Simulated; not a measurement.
Correlation energies from several functionals, in hartree. Species: Hg2+ [Xe] 4f14 5d10; Fr [Rn] 7s1; Th4+ [Rn]; Ne3+ [He] 2s2 2p3; Cn [Rn] 5f14 6d10 7s2. Method: non-relativistic Kohn-Sham, LDA (Slater exchange, Perdew-Wang correlation), spin-polarised, spherical densities, point nucleus; computed with a radial shooting solver on a logarithmic mesh with Libxc functionals. Every spin shell is full or empty, so the densities are truly spherical. Functionals are evaluated on that one density, not self-consistently.

| functional | Hg2+ | Fr | Th4+ | Ne3+ | Cn |
|---|---|---|---|---|---|
| PW92 | -8.2424 | -9.0785 | -9.2451 | -0.50977 | -12.205 |
| VWN5 | -8.2761 | -9.1144 | -9.2815 | -0.51271 | -12.251 |
| PZ | -8.2488 | -9.0891 | -9.2566 | -0.50084 | -12.223 |
| Wigner | -4.2435 | -4.6672 | -4.6801 | -0.28113 | -6.0873 |
| Chachiyo | -8.1529 | -8.9818 | -9.1500 | -0.49307 | -12.085 |
| PBE | -4.8559 | -5.3673 | -5.4533 | -0.19873 | -7.4196 |
| PBEsol | -5.4303 | -6.0037 | -6.0970 | -0.24085 | -8.2423 |
| P86 | -5.4468 | -6.0360 | -6.1295 | -0.22179 | -8.2934 |
| PW91 | -5.2086 | -5.7549 | -5.8530 | -0.22488 | -7.9240 |
| revTPSS | -4.8920 | -5.4090 | -5.4927 | -0.21117 | -7.4666 |
| SCAN | -4.8775 | -5.4011 | -5.4791 | -0.20114 | -7.4783 |
| r2SCAN | -4.8907 | -5.4215 | -5.5005 | -0.20260 | -7.4781 |
| Tao-Mo | -4.7484 | -5.2483 | -5.3378 | -0.17219 | -7.2912 |

Run times: 5 timed runs behind this needed 0.18 to 0.67 s of wall time each (median 0.55 s), on one thread (processor not recorded).
